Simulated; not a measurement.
Reactions of dichlorosilane (DCS), Cl$_{2}$H$_{2}$Si.

Calculated with an electronic-structure code (gas phase, PBE0-D4/def2-TZVP geometries, no zero-point term in ΔE). CCSD(T)/CBS is the MP2 limit (def2-TZVPP, def2-QZVPP) plus CCSD(T) − MP2 in def2-TZVPP, frozen cores. This one scheme is used for every species, atoms too. DFT in def2-TZVPP. No spin–orbit coupling; open shells (•) take unrestricted orbitals. Spin–orbit coupling would lower the free atoms: a little for Cl. For Ge outer-core shells are correlated without core-valence functions, so the limit isn't a true one: a few kJ/mol of doubt a bond, and 10 to 20 or more in all where bonds break to atoms. Scalar relativity is left out up to krypton. Each species was taken in one conformer, which may not be the lowest.

| reaction | ωB97M-V (kJ/mol) | CCSD/CBS(def2) (kJ/mol) | r2SCAN-D4 (kJ/mol) | CCSD(T)/CBS(def2) (kJ/mol) |
| --- | --- | --- | --- | --- |
| `Cl[SiH2]Cl` + `O[SiH](Cl)O[Si](F)(F)Cl` → `O[SiH](Cl)O[SiH2]Cl` + `F[Si](F)(Cl)Cl` | 6 | 10 | 7 | 8 |
| `Cl[SiH2]Cl` + `[SiH3][SiH2][SiH2][GeH3]` → `Cl[SiH2][SiH2][GeH3]` + `[SiH3][SiH2]Cl` | 16 | 14 | 17 | 16 |
| `Cl[SiH2]Cl` + `CCNC` → `CNC[SiH2]Cl` + `CCl` | 139 | 143 | 142 | 141 |
| `Cl[SiH2]Cl` + Cl• → `Cl[SiH]Cl`• + HCl | -44 | -36 | -62 | -42 |

Largest T1 diagnostic: 0.013, for `[SiH3][SiH2][SiH2][GeH3]`.

Wall-clock times of runs on species here: PBE0-D4/def2-TZVP vibrational analysis (8 runs), 1.5 s to 2.9 min each. They ran on 2 to 8 threads of AMD EPYC 7R13 or Arm Neoverse V1 (where recorded), plus one NVIDIA H100 GPU for one of the runs. Some shared hosts and GPUs; development build.
